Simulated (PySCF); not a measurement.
**Computed vibrations of Ra(NO2)2**

Ra(NO2)2 (singlet). PySCF 2.14.0, RKS BP86, Ra CRENBL with ECP78, O def2-SVP, N def2-SVP; non-relativistic Hamiltonian with scalar-relativistic core potentials where named; density fitting; no spin-orbit coupling. Central differences of gradients.

```xyz
7

Ra    0.0000    0.0000    0.0000
O     0.7621    0.7621    2.5191
O    -0.7621   -0.7621    2.5191
N     0.0000    0.0000    3.2059
O     0.7621   -0.7621   -2.5191
O    -0.7621    0.7621   -2.5191
N     0.0000    0.0000   -3.2059
```

Run from Python with OMP_NUM_THREADS=2. Where DIIS fails, smearing, a level shift and second-order steps follow.
It took 42 s on 2 threads of Arm Neoverse V2 (shared host).

What are the harmonic wavenumbers and infrared intensities?

Modes are labelled in D2d; negative numbers are unstable modes, those under 60 cm⁻¹ near the noise; a finer grid moves soft modes by up to 10 cm⁻¹.
```
cm⁻¹  km/mol  symmetry
 -30       –         e
 -30       –         e
  56     0.0        b1
 102     0.0         e
 102     0.0         e
 207     0.0        a1
 231    83.8        b2
 243     0.2         e
 243     0.2         e
 787    30.8        b2
 799     0.0        a1
1214   385.6         e
1214   385.6         e
1288    32.8        b2
1290     0.0        a1
```

Is this a minimum?

Probably not: 2 unstable, though so soft as to be near the noise; the lowest moves the atoms so:
```
Ra  -0.01 -0.15  0.00
O   -0.08  0.36 -0.19
O   -0.08  0.36  0.19
N    0.07  0.37  0.00
O    0.10  0.36 -0.18
O    0.10  0.36  0.18
N   -0.05  0.37  0.00
```
